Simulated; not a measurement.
The einsteinium ion Es39+, [Kr] 4d10 4f14. Method: non-relativistic Kohn-Sham, LDA (Slater exchange, Perdew-Wang correlation), spin-polarised, spherical densities, point nucleus; computed with a radial shooting solver on a logarithmic mesh with Libxc functionals. Every spin shell is full or empty, so the densities are truly spherical. Functionals are evaluated on that one density, not self-consistently. Rank these orbital-free kinetic functionals by their error against the exact value of the orbitals, and give that value: Thomas-Fermi, TF + vW, TF + vW/5, LC94, APBEK, revAPBEK, Pearson, PG1, DePristo-Kress.

Answer. Exact: 29772.2 hartree. From best to worst, with 100 (|E| - |E exact|)/|E exact| (equal figures are ties): LC94 +0.08, APBEK +0.10, DePristo-Kress -0.15, revAPBEK +0.23, Pearson -0.77, TF + vW/5 +2.42, Thomas-Fermi -4.36, PG1 +12.00, TF + vW +29.58.

Cost: the calculation behind this took 0.28 s on one thread (processor not recorded).
